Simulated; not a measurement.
Results of a calculation; reference values are marked as such.
Question: Numerical settings for the uranium ion U+, [Rn] 5f3 7s2. Level of theory: scalar-relativistic Kohn-Sham, PBE, spin-polarised, spherical densities, finite nucleus; open shells are filled with parallel spins first (spin-orbit coupling, left out, can overturn this in heavy ions); Fermi nuclear charge, rms radius 5.8571 fm (a radial shooting solver on a logarithmic mesh with Libxc functionals). The defaults (mesh step 0.008 in ln r, mesh end at 40 bohr or more with all orbitals vanishing there, Anderson mixing 0.5 over 9 steps, residual threshold near 1e-9 with the energy settled to 1e-9 hartree or 1e-11 of itself, here a cap of 60 iterations) give E = -27961.241 hartree and 7s at -9.739 eV in 15 iterations. Run on one thread of a shared host, so times are rough (Arm Neoverse N1): 0.44 s of CPU time, 0.44 s wall, 15 iterations on 2398 mesh points. One setting is changed at a time: mesh step in ln r 0.08; mesh step in ln r 0.05; mesh step in ln r 0.012; residual threshold 1e-05; residual threshold 1e-16; mixing 0.2; linear mixing, mixing 0.2; linear mixing, mixing 0.8; mixing history 3; iteration cap 2. Which runs fail to converge, and which converge to a wrong energy?

Answer: Not converged within the cap: mesh step in ln r 0.08; residual threshold 1e-16; linear mixing, mixing 0.2; linear mixing, mixing 0.8; iteration cap 2. No run marked as converged misses the energy by more than 1 mhartree.
